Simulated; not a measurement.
Species: Es31+. Configuration: [Xe] 4f14. All-electron calculation, scalar-relativistic Kohn-Sham, LDA (Slater exchange, VWN5 correlation), spin-polarised, spherical densities, finite nucleus; Fermi nuclear charge, rms radius 5.85 fm (estimated from 0.836 A^(1/3) + 0.57 fm). Program: a radial shooting solver on a logarithmic mesh with Libxc functionals.

Unscreened Slater integrals over Kohn-Sham orbitals (hartree). They are taken over the spin-up orbitals.

\begin{tabular}{lr}
integral & value \\ \hline
F0(5p,5p) & 1.4983 \\
F2(5p,5p) & 0.80581 \\
F0(5p,5s) & 1.5624 \\
G1(5p,5s) & 1.0290 \\
F0(5p,4f) & 1.8290 \\
F2(5p,4f) & 0.60478 \\
G2(5p,4f) & 0.18110 \\
G4(5p,4f) & 0.17144 \\
F0(5p,4d) & 1.8167 \\
F2(5p,4d) & 0.62448 \\
G1(5p,4d) & 0.17590 \\
G3(5p,4d) & 0.18018 \\
F0(5s,5s) & 1.6410 \\
F0(5s,4f) & 1.9657 \\
G3(5s,4f) & 0.22809 \\
F0(5s,4d) & 1.9512 \\
G2(5s,4d) & 0.23992 \\
F0(4f,4f) & 2.9976 \\
F2(4f,4f) & 1.5700 \\
F4(4f,4f) & 1.0198 \\
F6(4f,4f) & 0.74454 \\
F0(4f,4d) & 2.8965 \\
F2(4f,4d) & 1.4426 \\
F4(4f,4d) & 0.93585 \\
G1(4f,4d) & 1.5392 \\
G3(4f,4d) & 1.0393 \\
G5(4f,4d) & 0.75669 \\
F0(4d,4d) & 2.8479 \\
F2(4d,4d) & 1.4514 \\
F4(4d,4d) & 0.98245 \\
\end{tabular}

Cost: the run behind this needed 0.29 s (wall time) on one thread (processor not recorded).
